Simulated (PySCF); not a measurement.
## Levels of Sg¹⁰¹⁺ from EOM-EA-GCCSD

Reference: closed-shell Sg¹⁰²⁺, [He] 2s2; one electron is added. Calculated with PySCF 2.14, two-component X2C-1e with screened spin-orbit coupling, an uncontracted even-tempered set (16 s from 29 bohr⁻², ratio 2.6; 14 p from 38 bohr⁻², ratio 2.6; 7 d from 39 bohr⁻², ratio 2.8; 4 f from 730 bohr⁻², ratio 2.8); frozen nothing; the 26 highest virtual spinors dropped; of the others 56 kept and the rest restored at second order. No Breit or QED terms. Binding energies in eV.

```csv
level,Koopmans
2p1/2,45739.8
2p3/2,37272.7
```

Question: How does correlation move these levels?

Answer: 2p1/2: second order 45738.0, EOM-CCSD 45732.5; 2p3/2: second order 37274.3, EOM-CCSD 37274.3.

For comparison, the ionisation energy of Sg¹⁰¹⁺ is 45700 ± 500 eV (theoretical estimate listed by NIST; NIST Atomic Spectra Database, ionization energies).

Only part of the computed levels is shown.
